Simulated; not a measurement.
A set of 12 reactions (redistribution), with CCSD(T)/CBS values in kJ/mol:

| reaction | ΔE |
| --- | --- |
| `N[SiH](Cl)O[SiH3]` + `BCCN` → `BC[SiH](N)Cl` + `NCO[SiH3]` | 121.7 |
| `OBO` + `[SiH3]C[O][AlH][SiH3]` → `OB(O)OC[SiH3]` + `[AlH2][SiH3]` | 35.5 |
| `CC[Si](N)(N)Cl` + `C=C(N)[SiH3]` → `N[Si](N)(N)Cl` + `C=C([SiH3])CC` | -81.2 |
| `[CH3][GeH]([F])[SH]` + `OC(S)=[Se]` → `[OH][GeH]([F])[SH]` + `CC(S)=[Se]` | -39.9 |
| `C=C[O][GaH2]` + `[OH][GaH][SiH2]F` → `[OH][GaH][GaH2]` + `C=CO[SiH2]F` | -68.2 |
| `[CH3][Ge]([F])([F])[Br]` + `C[S][GeH2][OH]` → `C[S][Ge]([CH3])([F])[F]` + `[OH][GeH2][Br]` | -6.0 |
| `NB(O[SiH3])O[SiH3]` + `F[SiH](Cl)O[SiH3]` → `[SiH3]OB(O[SiH3])O[SiH3]` + `N[SiH](F)Cl` | 23.3 |
| `B[SiH](F)Br` + `C=[CH][AlH][CH2][SiH3]` → `C=C[SiH](F)Br` + `[BH2][AlH][CH2][SiH3]` | 4.5 |
| `N#[C][Ge]([F])([F])[F]` + `[OH][AlH][Cl]` → `[OH][Ge]([F])([F])[F]` + `N#[C][AlH][Cl]` | 31.3 |
| `S[SiH]1C=C1` + `BC(=C)C` → `C[SiH]1C=C1` + `BC(=C)S` | 61.6 |
| `FC#C[SeH]` + `B[CH2][SnH2][CH3]` → `[CH3][SnH2][SeH]` + `BCC#CF` | -83.5 |
| `C=C([SeH])[SiH2]F` + `C[SiH]1CS1` → `[SeH][SiH]1CS1` + `C=C(C)[SiH2]F` | -58.5 |

Computed with an electronic-structure code on PBE0-D4/def2-TZVP structures; ΔE is electronic, products minus reactants. CCSD(T)/CBS is the MP2 limit (def2-TZVPP, def2-QZVPP) plus CCSD(T) − MP2 in def2-TZVPP, frozen cores. This one scheme is used for every species. Functionals use def2-TZVPP. B3LYP here is the variant with VWN-RPA as its local correlation; programs differ in this. def2 core potentials past Kr. For Br, Ga, Ge, Se, Sn outer-core shells are correlated without core-valence functions, which leaves a few kJ/mol of doubt a bond. Scalar relativity is left out up to krypton. Each species was taken in one conformer, which may not be the lowest. Close contacts that the SMILES don't draw, and that count in the energies: Br···B 2.66 Å in `B[SiH](F)Br`.

Q: Give the mean, mean absolute and largest difference (level minus CCSD(T)/CBS, kJ/mol) for: r2SCAN-D4, B3LYP-D4, ωB97M-V, r2SCAN, PBE0, B3LYP, HF/def2-TZVPP, CCSD/def2-TZVPP, CCSD(T)/def2-TZVPP, HF/def2-QZVPP, MP2/def2-QZVPP, SCS-MP2/def2-QZVPP, HF/CBS(def2), CCSD/CBS(def2). (Estimate.)

A: Computed: 
| level | mean | mean absolute | largest |
| --- | --- | --- | --- |
| r2SCAN-D4 | 2.5 | 4.9 | 11.9 |
| B3LYP-D4 | 1.6 | 4.2 | 8.4 |
| ωB97M-V | 0.5 | 3.2 | 10.9 |
| r2SCAN | 2.3 | 4.9 | 12.1 |
| PBE0 | 0.7 | 5.5 | 14.6 |
| B3LYP | 0.5 | 3.5 | 9.8 |
| HF/def2-TZVPP | -7.4 | 11.9 | -34.4 |
| CCSD/def2-TZVPP | -0.6 | 1.8 | -5.0 |
| CCSD(T)/def2-TZVPP | 0.7 | 2.4 | 9.9 |
| HF/def2-QZVPP | -7.2 | 12.0 | -34.5 |
| MP2/def2-QZVPP | 1.4 | 2.3 | 6.9 |
| SCS-MP2/def2-QZVPP | 0.2 | 2.3 | -6.0 |
| HF/CBS(def2) | -7.2 | 12.1 | -34.5 |
| CCSD/CBS(def2) | -1.3 | 2.5 | -6.8 |

The largest T1 diagnostic in the set is 0.017, for `OC(S)=[Se]` (customary mark 0.02).

CCSD(T)/CBS is a level of theory with its own doubt, and the functionals carry their triple-zeta basis error, so these figures describe this set and don't rank the functionals.

Wall-clock times of runs on species here (5 to 16 atoms): PBE0-D4/def2-TZVPP single point (48 runs), 0.9 to 6.5 s each on 2 to 4 threads, plus one NVIDIA H100 GPU for 6 of the runs; r2SCAN-D4/def2-TZVPP single point (48 runs), 1.4 to 8.5 s each on 2 to 4 threads, plus one NVIDIA H100 GPU for 6 of the runs; wB97M-V/def2-TZVPP single point (48 runs), 2.8 to 23 s each on 2 to 4 threads, plus one NVIDIA H100 GPU for 6 of the runs; CCSD(T)/def2-QZVPP single point (4 runs), 3.9 s to 3.2 min each on 2 threads, plus one NVIDIA H100 GPU for 3 of the runs; PBE0-D4/def2-TZVP relaxation (48 runs), 5.5 s to 5.6 min each on 2 to 4 threads, plus one NVIDIA H100 GPU for 7 of the runs; PBE0-D4/def2-TZVP vibrational analysis (34 runs), 18 s to 4.7 min each on 2 to 4 threads, plus one NVIDIA H100 GPU for 4 of the runs. They ran on various AMD EPYC, Arm Neoverse and Intel Xeon processors (where recorded). Some hosts and some GPUs were shared, and the program was a development build.
